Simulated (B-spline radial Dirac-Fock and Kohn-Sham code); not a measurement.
# 5d5/2 photoionisation of Bk⁵⁺ near threshold

System: the Bk⁵⁺ ion, configuration [Rn] 5f6. The computed 5d5/2 threshold is 194.9 eV; without correlation, outer thresholds are uncertain by 1 to 2 eV. With an open shell the threshold is an average over the terms of the final ion.

Method: the independent-particle Dirac-Slater model, thresholds from Dirac-Fock. Computed with a B-spline atomic structure program. Interchannel coupling and autoionising resonances are not included, so magnitudes near threshold are approximate.

| kinetic energy (eV) | σ (Mb) | β |
| --- | --- | --- |
| 1.5 | 0.622 | 0.97 |
| 1.9 | 0.616 | 1.01 |
| 2.3 | 0.610 | 1.06 |
| 2.9 | 0.602 | 1.11 |
| 3.7 | 0.592 | 1.16 |
| 4.6 | 0.580 | 1.21 |
| 5.7 | 0.565 | 1.27 |
| 7.2 | 0.548 | 1.33 |
| 9.0 | 0.527 | 1.38 |
| 11.2 | 0.501 | 1.43 |
| 14.0 | 0.468 | 1.47 |
| 17.5 | 0.430 | 1.49 |
| 21.9 | 0.395 | 1.47 |
| 27.4 | 0.356 | 1.42 |
| 34.2 | 0.315 | 1.30 |
| 42.8 | 0.275 | 1.09 |
| 53.5 | 0.238 | 0.78 |
| 66.9 | 0.206 | 0.37 |
| 83.7 | 0.183 | -0.09 |
| 104.7 | 0.168 | -0.49 |
| 130.9 | 0.162 | -0.71 |
| 163.6 | 0.163 | -0.70 |
| 204.6 | 0.165 | -0.52 |
| 255.8 | 0.166 | -0.26 |
| 319.9 | 0.164 | 0.03 |
| 400.0 | 0.157 | 0.31 |

The cross section has a minimum of 0.16 Mb near 131 eV kinetic energy, a Cooper minimum, where a dipole matrix element changes sign; it needs a radial node in the bound orbital. It is largest at the lowest energy, 0.622 Mb. β ranges from -0.71 (at 130.9 eV) to 1.49.
